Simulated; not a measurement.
The gradient vanishes at this geometry of H3O3Si (point group Cs).

```xyz
7

O     -1.3654    -0.5955     0.0000
Si     0.1830    -0.0761     0.0000
O      0.8728    -1.5913     0.0000
O     -0.1533     1.5714     0.0000
H     -2.0036     0.1223     0.0000
H      1.8339    -1.5563     0.0000
H      0.6326     2.1255     0.0000
```
Charge 0, spin multiplicity 2.

Is this stationary point a minimum or a saddle point for PBE0/def2-TZVP, unrestricted? Give the evidence from the Hessian.

First-order saddle, 418i cm⁻¹. Harmonic wavenumbers (cm⁻¹): 418i, 293, 369, 426, 467, 547, 642, 830, 849, 884, 941, 973, 3870, 3875, 3896. The lowest imaginary mode moves mainly Si2, O3, O4, H6, H7. Stepping along it and relaxing lowers the energy by 24.6 kcal/mol: the bonds are kept (that point against this one: O–Si 1.64 against 1.63/1.66/1.68 Å; sorted bond angles differing by up to 59°, as the planar, nearly T-shaped SiO3 frame turns pyramidal), and the point group is then C3 (minimum). At the final point <S²> = 0.75.
